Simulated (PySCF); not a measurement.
# A series of derivatives of Sc1ccccc1

Parent skeleton `[SH:1][c:2]1[cH:3][cH:4][cH:5][cH:6][cH:7]1`; one hydrogen on atom 5 is replaced by X. Hydrogens on one atom are averaged.

Theory: GFN2-xTB structure, PBE0/pcSseg-1 with gauge-including orbitals, in PySCF 2.14.0 with density-fitted response routines (relativity neglected, isolated molecule, single conformer, fast rotation and ring inversion assumed for equivalent nuclei).

δ = σ(ref) − σ, references computed at the same level: CS2 for 33S (503.73 ppm); 13C (186.93 ppm), 1H (31.72 ppm) against TMS.

Parent (X = H): S1 0.2, C2 143.1, C3/C7 130.9, C4/C6 134.6, C5 128.8, H(S1) 3.60, H(C3)/H(C7) 7.32, H(C4)/H(C6) 7.46 ppm. Effects are Δδ = δ(X) − δ(H), positive for deshielding.

Question: Give Δδ (ppm) for X = NH2, OCH3, N=CH2, SO3H, nPr, COCH3.

Answer: 
```
    X                 SMILES     S1     C2  C3/C7  C4/C6     C5  H(S1)  H(C3)/H(C7)  H(C4)/H(C6)
  NH2           Nc1ccc(S)cc1  -12.0  -15.7   +1.1  -17.0  +19.9  -0.30        -0.25        -0.87
 OCH3          COc1ccc(S)cc1  -10.9  -10.8   +0.6  -15.7  +34.8  -0.13        -0.11        -0.59
N=CH2         C=Nc1ccc(S)cc1   -2.1   -2.9   +0.6   -8.2  +24.5  +0.03        -0.01        -0.38
 SO3H  O=S(=O)(O)c1ccc(S)cc1  +12.1   +8.2   +0.0   -1.9  +12.5  +0.33        +0.14        +0.51
  nPr         CCCc1ccc(S)cc1   -3.9   -3.3   -0.1   +1.0  +14.7  -0.04        -0.06        -0.19
COCH3      CC(=O)c1ccc(S)cc1   +9.5   +7.1   -0.4   +1.1   +7.5  +0.24        +0.05        +0.71
```

Question: Which position responds most, and to which substituents?

Answer: C5: from +7.5 ppm with COCH3 to +34.8 ppm with OCH3.

Cost: 7 timed runs behind this (PBE0/pcSseg-1 NMR shielding; inputs of 13 to 22 atoms) needed 23 to 96 s of wall time each (median 28 s), on one thread of various Arm Neoverse and Intel Xeon processors (where recorded). Some hosts were shared with other jobs, which can slow a run.
